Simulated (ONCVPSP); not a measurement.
**Pseudopotential generation for Pu (Z = 94): ONCV, PW91, scalar-relativistic.**

ONCVPSP 4.0.1 was run on this input:

```
# ATOM AND REFERENCE CONFIGURATION
# atsym  z   nc   nv     iexc    psfile
  Pu 94.00   13    4  -109134      upf
#
#   n    l    f
    1    0    2.00
    2    0    2.00
    2    1    6.00
    3    0    2.00
    3    1    6.00
    3    2   10.00
    4    0    2.00
    4    1    6.00
    4    2   10.00
    4    3   14.00
    5    0    2.00
    5    1    6.00
    5    2   10.00
    5    3    6.00
    6    0    2.00
    6    1    6.00
    7    0    2.00
#
# PSEUDOPOTENTIAL AND OPTIMIZATION
# lmax
    3
#
#   l,   rc,      ep,       ncon, nbas, qcut
    0    2.65    0.00    3    6    4.10
    1    3.05    0.00    3    7    5.50
    2    2.45    0.43    4    7    3.30
    3    1.45    0.00    4    9   10.30
#
# LOCAL POTENTIAL
# lloc, lpopt,  rc(5),   dvloc0
    4    3    1.45    0.00
#
# VANDERBILT-KLEINMAN-BYLANDER PROJECTORs
# l, nproj, debl
    0    2    0.50
    1    3    2.90
    2    2    3.20
    3    3    3.30
#
# MODEL CORE CHARGE
# icmod, fcfact, rcfact
    3    3.00    1.35
#
# LOG DERIVATIVE ANALYSIS
# epsh1, epsh2, depsh
   -3.00    5.00    0.02
#
# OUTPUT GRID
# rlmax, drl
    6.00    0.01
#
# TEST CONFIGURATIONS
# ncnf
    4
# nvcnf
#   n    l    f
    4
    5    3    6.00
    6    0    2.00
    6    1    6.00
    7    0    1.00
#
    4
    5    3    6.00
    6    0    2.00
    6    1    6.00
    7    0    0.00
#
    4
    5    3    5.00
    6    0    2.00
    6    1    6.00
    7    0    0.00
#
    4
    5    3    6.00
    6    0    1.00
    6    1    6.00
    7    0    2.00
#
```

Command:

```bash
oncvpsp.x < Pu.dat > Pu.out
```

The program printed (shortened: citation, most of the input echo, consistency checks and plot data are left out):

```
ONCVPSP  (Optimized Norm-Conservinng Vanderbilt PSeudopotential)
scalar-relativistic version 4.0.1

#   n    l    f        energy (Ha)
    1    0    2.00    -4.4988154E+03
    2    0    2.00    -8.4806541E+02
    2    1    6.00    -6.9846961E+02
    3    0    2.00    -2.1555938E+02
    3    1    6.00    -1.7428337E+02
    3    2   10.00    -1.3982485E+02
    4    0    2.00    -5.5574134E+01
    4    1    6.00    -4.2113551E+01
    4    2   10.00    -2.9029574E+01
    4    3   14.00    -1.5309502E+01
    5    0    2.00    -1.2401827E+01
    5    1    6.00    -8.1974730E+00
    5    2   10.00    -3.8960181E+00
    5    3    6.00    -7.3932084E-02
    6    0    2.00    -1.8034094E+00
    6    1    6.00    -8.2409666E-01
    7    0    2.00    -1.4314011E-01

Reference configufation results
  iterations    36
  all-electron total energy (Ha)   -2.95733814D+04

Begin loop to  construct optimized pseudo wave functions
and semi-local pseudopoentials for all angular momenta

Calculating optimized projector #   1

 for l=   0

    Fraction of norm inside rc  0.987520
    Optimizing pswf for qcut=   4.10 a_B^-1,  ecut=   8.41 Ha
    Residual kinetic energy error=  4.05D-06 Ha

    Energy error per electron        Cutoff
         Ha          eV             Ha
         0.01000     0.27211        2.55
         0.00100     0.02721        3.57
         0.00010     0.00272        5.25
         0.00001     0.00027        7.57

Calculating optimized projector #   2

 for l=   0

    Fraction of norm inside rc  0.130849
    Optimizing pswf for qcut=   4.10 a_B^-1,  ecut=   8.41 Ha
    Residual kinetic energy error=  1.89D-05 Ha

    Energy error per electron        Cutoff
         Ha          eV             Ha
         0.01000     0.27211        2.13
         0.00100     0.02721        3.78
         0.00010     0.00272        7.02
         0.00001     0.00027       10.92

   Wellstate for l =  1  n =  9
     eigenvalue =   2.0759
     asymptotic potential =   2.5759
     half-point radius =  5.1985

   Wellstate for l =  1  n = 11
     eigenvalue =   4.9759
     asymptotic potential =   5.4759
     half-point radius =  5.1881

Calculating optimized projector #   1

 for l=   1

    Fraction of norm inside rc  0.964664
    Optimizing pswf for qcut=   5.50 a_B^-1,  ecut=  15.15 Ha
    Residual kinetic energy error=  3.59D-09 Ha

    Energy error per electron        Cutoff
         Ha          eV             Ha
         0.01000     0.27211        3.89
         0.00100     0.02721        5.10
         0.00010     0.00272        6.33
         0.00001     0.00027       10.27

Calculating optimized projector #   2

 for l=   1

    Fraction of norm inside rc  0.190140
    Optimizing pswf for qcut=   5.50 a_B^-1,  ecut=  15.15 Ha
    Residual kinetic energy error=  1.29D-07 Ha

    Energy error per electron        Cutoff
         Ha          eV             Ha
         0.01000     0.27211        4.47
         0.00100     0.02721        7.04
         0.00010     0.00272       11.53
         0.00001     0.00027       13.13

Calculating optimized projector #   3

 for l=   1

    Fraction of norm inside rc  0.144624
    Optimizing pswf for qcut=   5.50 a_B^-1,  ecut=  15.15 Ha
    Residual kinetic energy error=  1.84D-05 Ha

    Energy error per electron        Cutoff
         Ha          eV             Ha
         0.01000     0.27211        8.64
         0.00100     0.02721       10.42
         0.00010     0.00272       11.74
         0.00001     0.00027       23.11

WARNING wellstate: moderately localized bound state found for n= 6 l=  2
WARNING scattering state with energy  0.05000000
WARNING will be used for the first projector

   Wellstate for l =  2  n =  7
     eigenvalue =   0.0500
     asymptotic potential =   0.5500
     half-point radius = 26.6898

   Wellstate for l =  2  n =  9
     eigenvalue =   3.2500
     asymptotic potential =   3.7500
     half-point radius =  4.6466

Calculating optimized projector #   1

 for l=   2

    Fraction of norm inside rc  0.055606
    Optimizing pswf for qcut=   3.30 a_B^-1,  ecut=   5.44 Ha
    Residual kinetic energy error=  6.21D-05 Ha

    Energy error per electron        Cutoff
         Ha          eV             Ha
         0.01000     0.27211        2.30
         0.00100     0.02721        3.87
         0.00010     0.00272        5.19
         0.00001     0.00027        8.25

Calculating optimized projector #   2

 for l=   2

    Fraction of norm inside rc  0.135149
    Optimizing pswf for qcut=   3.30 a_B^-1,  ecut=   5.44 Ha
    Residual kinetic energy error=  5.23D-02 Ha

    Energy error per electron        Cutoff
         Ha          eV             Ha
         0.01000     0.27211        6.11
         0.00100     0.02721        9.41
         0.00010     0.00272       29.16
         0.00001     0.00027       37.66

   Wellstate for l =  3  n =  7
     eigenvalue =   3.2261
     asymptotic potential =   3.7261
     half-point radius =  3.1219

   Wellstate for l =  3  n =  8
     eigenvalue =   6.5261
     asymptotic potential =   7.0261
     half-point radius =  2.9044

Calculating optimized projector #   1

 for l=   3

    Fraction of norm inside rc  0.621320
    Optimizing pswf for qcut=  10.29 a_B^-1,  ecut=  52.98 Ha
    Residual kinetic energy error=  5.21D-05 Ha

    Energy error per electron        Cutoff
         Ha          eV             Ha
         0.01000     0.27211       38.58
         0.00100     0.02721       45.66
         0.00010     0.00272       51.48
         0.00001     0.00027      144.75

Calculating optimized projector #   2

 for l=   3

    Fraction of norm inside rc  0.086678
    Optimizing pswf for qcut=  10.29 a_B^-1,  ecut=  52.98 Ha
    Residual kinetic energy error=  1.58D-04 Ha

    Energy error per electron        Cutoff
         Ha          eV             Ha
         0.01000     0.27211       39.73
         0.00100     0.02721       47.61
         0.00010     0.00272       54.91
         0.00001     0.00027      141.66

Calculating optimized projector #   3

 for l=   3

    Fraction of norm inside rc  0.096763
    Optimizing pswf for qcut=  10.29 a_B^-1,  ecut=  52.98 Ha
    Residual kinetic energy error=  8.11D-04 Ha

    Energy error per electron        Cutoff
         Ha          eV             Ha
         0.01000     0.27211       44.35
         0.00100     0.02721       52.25
         0.00010     0.00272       74.11
         0.00001     0.00027      136.67

Construct Vanderbilt / Kleinmman-Bylander projectors

B matrix Hermiticity error, ll=   0
   1   2    1.5978E-04

  Orthonormal projector coefficients  6.4072E+00  1.1374E+00

B matrix Hermiticity error, ll=   1
   1   2    2.7199E-04
   1   3    5.0304E-04
   2   3   -1.6936E-04

  Orthonormal projector coefficients  7.0449E+00  1.7911E+00  1.7659E-01

B matrix Hermiticity error, ll=   2
   1   2   -6.8682E-05

  Orthonormal projector coefficients  4.9213E+00  6.8133E-01

B matrix Hermiticity error, ll=   3
   1   2   -5.8121E-04
   1   3    8.8407E-04
   2   3    3.4732E-04

  Orthonormal projector coefficients -1.0372E+01 -5.6741E+00 -1.5984E+00

Model core correction analysis
  based on d2Exc/dn_idn_j

d2excae - all-electron derivatives

   -1.403417D-02   -1.480754D-02   -1.186643D-02   -2.898457D-03
   -1.480737D-02   -2.161397D-02   -1.713237D-02   -1.296903D-03
   -1.186621D-02   -1.713232D-02   -1.916840D-02   -3.177707D-03
   -2.897582D-03   -1.296719D-03   -3.176870D-03   -2.475014D-02

d2excps - pseudofunction derivatives with no core correction

   -2.583704D-02   -2.451866D-02   -1.731578D-02   -3.489207D-03
   -2.451796D-02   -3.315281D-02   -1.818655D-02   -2.484877D-03
   -1.731580D-02   -1.818683D-02   -1.983354D-02   -3.330457D-03
   -3.488371D-03   -2.485222D-03   -3.329612D-03   -2.486965D-02

rms 2nd derivative error    5.737463E-03

rmatch, rhocmatch    1.1264    7.2958

Teter function model core charge with specified parameters

d2excps - pseudofunction derivatives with core correction

   -1.919946D-02   -1.878059D-02   -1.466792D-02   -3.108379D-03
   -1.878053D-02   -2.075957D-02   -1.534892D-02   -1.461929D-03
   -1.466785D-02   -1.534880D-02   -1.827792D-02   -3.177097D-03
   -3.107496D-03   -1.461746D-03   -3.176254D-03   -2.477502D-02

rms 2nd derivative error    2.263523E-03

Pseudoatom total energy  -72.969127

Diagnostic tests using Vanderbilt-Kleinman-Bylander pseudopotentials
  1 or more projectors used as specified by nproj input data

   l    rcore       rmatch      e in        delta e   norm test  slope test

   0   2.6657035   2.7466401  -1.8034094   0.0000032   1.0001689   1.0001562
   0   2.6657035   2.7466401  -0.1431401   0.0000048   1.0000436   0.9999710

   1   3.0589009   3.1517758  -0.8240967  -0.0000003   1.0000732   1.0000703
   1   3.0589009   3.1517758   2.0759033   0.0000001   1.0001595   1.0001595
   1   3.0589009   3.1517758   4.9759033   0.0001237   1.0002489   1.0002489

   2   2.4515464   2.5259807   0.0500000   0.0000015   1.0000580   1.0000580
   2   2.4515464   2.5259807   3.2500000   0.0000659   1.0002458   1.0002458

   3   1.4568532   1.5010864  -0.0739321   0.0000094   1.0001910   1.0001585
   3   1.4568532   1.5010864   3.2260679   0.0000910   1.0005480   1.0005480
   3   1.4568532   1.5010864   6.5260679   0.0002903   1.0006270   1.0006270

 Testing for bound ghosts
   n   l    E NL Schr. Eq   E Basis Diag.   E Cutoff

   1   0       -1.803406       -1.803376     18.31
   2   0       -0.143135       -0.134870     18.31

   2   1       -0.824097       -0.824093     32.61

   3   2       -0.050018       -0.038764     42.83

   4   3       -0.073923       -0.066830    287.65

 Testing for highly-localized positive-energy ghosts
       l    <radius>/rc     E Basis Diag.   E Cutoff

       0        0.646421        0.898390     18.31  WARNING - GHOST(+)

       1        0.626094        6.903766     32.61  WARNING - GHOST(+)

Test configuration 0

   n   l     f        eae           eps        diff
   1   0  2.0000-4498.81535511
   2   0  2.0000 -848.06540583
   2   1  6.0000 -698.46960959
   3   0  2.0000 -215.55937501
   3   1  6.0000 -174.28337411
   3   2 10.0000 -139.82485397
   4   0  2.0000  -55.57413430
   4   1  6.0000  -42.11355126
   4   2 10.0000  -29.02957439
   4   3 14.0000  -15.30950240
   5   0  2.0000  -12.40182677
   5   1  6.0000   -8.19747304
   5   2 10.0000   -3.89601813
   5   3  6.0000   -0.07393208   -0.07392266    9.43D-06
   6   0  2.0000   -1.80340940   -1.80340617    3.24D-06
   6   1  6.0000   -0.82409666   -0.82409694   -2.80D-07
   7   0  2.0000   -0.14314011   -0.14313534    4.77D-06

    Total energies and differences
      AE_ref= -2.95733814D+04  AE_tst= -2.95733814D+04  dif=  0.00D+00
      PS_ref= -7.29691267D+01  PS_tst= -7.29691267D+01  dif=  7.28D-12
      PSP excitation error= -7.28D-12

Test configuration 1

   n   l     f        eae           eps        diff
   1   0  2.0000-4499.04153573
   2   0  2.0000 -848.29047797
   2   1  6.0000 -698.69472572
   3   0  2.0000 -215.78343137
   3   1  6.0000 -174.50743003
   3   2 10.0000 -140.04894574
   4   0  2.0000  -55.79834719
   4   1  6.0000  -42.33778814
   4   2 10.0000  -29.25380115
   4   3 14.0000  -15.53362182
   5   0  2.0000  -12.62613861
   5   1  6.0000   -8.42203576
   5   2 10.0000   -4.12111985
   5   3  6.0000   -0.29995596   -0.30019965   -2.44D-04
   6   0  2.0000   -2.03192728   -2.03148285    4.44D-04
   6   1  6.0000   -1.05291966   -1.05250117    4.18D-04
   7   0  1.0000   -0.32915777   -0.32912046    3.73D-05

    Total energies and differences
      AE_ref= -2.95733814D+04  AE_tst= -2.95731473D+04  dif=  2.34D-01
      PS_ref= -7.29691267D+01  PS_tst= -7.27348833D+01  dif=  2.34D-01
      PSP excitation error= -1.49D-04

Test configuration 2

   n   l     f        eae           eps        diff
   1   0  2.0000-4499.30570178
   2   0  2.0000 -848.55315766
   2   1  6.0000 -698.95744965
   3   0  2.0000 -216.04482449
   3   1  6.0000 -174.76881932
   3   2 10.0000 -140.31038109
   4   0  2.0000  -56.05989903
   4   1  6.0000  -42.59935887
   4   2 10.0000  -29.51535209
   4   3 14.0000  -15.79503963
   5   0  2.0000  -12.88766373
   5   1  6.0000   -8.68380254
   5   2 10.0000   -4.38340382
   5   3  6.0000   -0.56179228   -0.56252934   -7.37D-04
   6   0  2.0000   -2.29711815   -2.29664759    4.71D-04
   6   1  6.0000   -1.31610600   -1.31519479    9.11D-04

    Total energies and differences
      AE_ref= -2.95733814D+04  AE_tst= -2.95727150D+04  dif=  6.66D-01
      PS_ref= -7.29691267D+01  PS_tst= -7.23023766D+01  dif=  6.67D-01
      PSP excitation error= -4.22D-04

Test configuration 3

psatom: WARNING lschvkbb convergence error n,l,iter=   4   3   3
ea(ii),et,emin,emax -7.392266E-02 -8.131492E-02 -8.131492E-02 -8.131492E-02
run_config: WARNING for fully non-local PS atom, stg. 1
 WARNING no output for configuration 4

Test configuration 4

   n   l     f        eae           eps        diff
   1   0  2.0000-4499.24825759
   2   0  2.0000 -848.48726111
   2   1  6.0000 -698.89174772
   3   0  2.0000 -215.97290293
   3   1  6.0000 -174.69687582
   3   2 10.0000 -140.23857261
   4   0  2.0000  -55.98853359
   4   1  6.0000  -42.52799604
   4   2 10.0000  -29.44380972
   4   3 14.0000  -15.72287665
   5   0  2.0000  -12.81437232
   5   1  6.0000   -8.61062507
   5   2 10.0000   -4.30866347
   5   3  6.0000   -0.46194653   -0.47007074   -8.12D-03
   6   0  1.0000   -2.19385708   -2.20845010   -1.46D-02
   6   1  6.0000   -1.18894858   -1.19023237   -1.28D-03
   7   0  2.0000   -0.37948371   -0.37968587   -2.02D-04

    Total energies and differences
      AE_ref= -2.95733814D+04  AE_tst= -2.95713915D+04  dif=  1.99D+00
      PS_ref= -7.29691267D+01  PS_tst= -7.09703589D+01  dif=  2.00D+00
      PSP excitation error= -8.89D-03
```

The run took about 7.8 s on one core of a shared server CPU.
